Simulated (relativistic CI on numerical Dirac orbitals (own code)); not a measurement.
Rn⁷⁹⁺: sensitivity of the levels to the model

Base calculation: Dirac-Coulomb-Breit CI, orbitals from a KLI potential per configuration, a model potential for QED, unscaled Slater integrals.

Configurations in the expansion (outside the closed core 1s2): 2s2 2p3, 2s 2p4, 2p5, 2s2 2p2 3s, 2p4 3s, 2s2 2p2 3p, 2p4 3p, 2s2 2p2 3d, 2p4 3d, 2s 2p3 3s, 2s 2p3 3p, 2s 2p3 3d, 2s2 2p2 4s, 2s2 2p2 4p, 2s2 2p2 4d, 2s2 2p2 4f, 2s2 2p 3s2, 2s2 2p 3s 3p, 2s2 2p 3s 3d, 2s2 2p2 5s, 2s 2p3 4s, 2s2 2p 3p2, 2s2 2p2 5p, 2s2 2p2 5d, 2s2 2p2 5f, 2s2 2p2 5g, 2s 2p3 4p, 2s2 2p 3p 3d, 2s 2p3 4d, 2s 2p3 4f, 2s 2p2 3s2, 2s2 2p 3d2, 2s 2p2 3s 3p, 2s 2p2 3s 3d, 2s 2p2 3p2, 2s 2p2 3p 3d. Levels of other configurations are missing.

Variants: (1) Breit term removed; (2) only the first 3 configurations. Shifts of the energy above 2s2 2p3 2P°_3/2, in eV, for the lowest level and the first level of each name with at least 55 % of one term (blank where a level changes its place among those of its configuration and J or its character, or is not in the variant):

```tsv
Level	Base	Δ(1)	Δ(2)
2s2 2p3 2P°_3/2	0.0	0.0	0.0
2s2 2p3 4S°_3/2	2835.2	+32.4	-0.6
2s2 2p3 2D°_5/2	2857.6	+48.6	-0.5
2s2 2p3 2P°_1/2	2926.7	+27.6	-0.8
2s 2p4 4P_5/2	3281.3	+12.0	-0.8
2s 2p4 2S_1/2	3414.3	-5.4	-0.5
2s 2p4 4P_3/2	6153.2	+34.1	-1.3
2s 2p4 2D_5/2	6197.1	+51.7	-1.0
2s 2p4 2P_1/2	6284.9	+33.4	-0.7
2s 2p4 2D_3/2	6290.4	+42.5	-0.6
2p5 2P°_3/2	6783.1	+6.3	-0.1
2p5 2P°_1/2	9657.1	+38.8	-0.3
2s2 2p2 3s 4P_3/2	14718.5	+53.0	
2s2 2p2 3s 2P_1/2	14731.2	+53.1
```

At this charge energies of transitions that change n are usually good to better than 1 %, and those within a shell (Δn = 0) to a few per cent.

Ionisation energy from the two ground configurations alone: base 22990.4 eV; Breit term removed 23016.3 eV. The NIST ASD value (theoretical) is 22990 eV.

LS names give the leading component of a level, which can be under half, so a name can repeat, a term be missing and a line seem to break the LS rules.

Run times: 3 timed runs behind this took 0.07 to 4 s of wall time each, on one thread (processor not recorded).
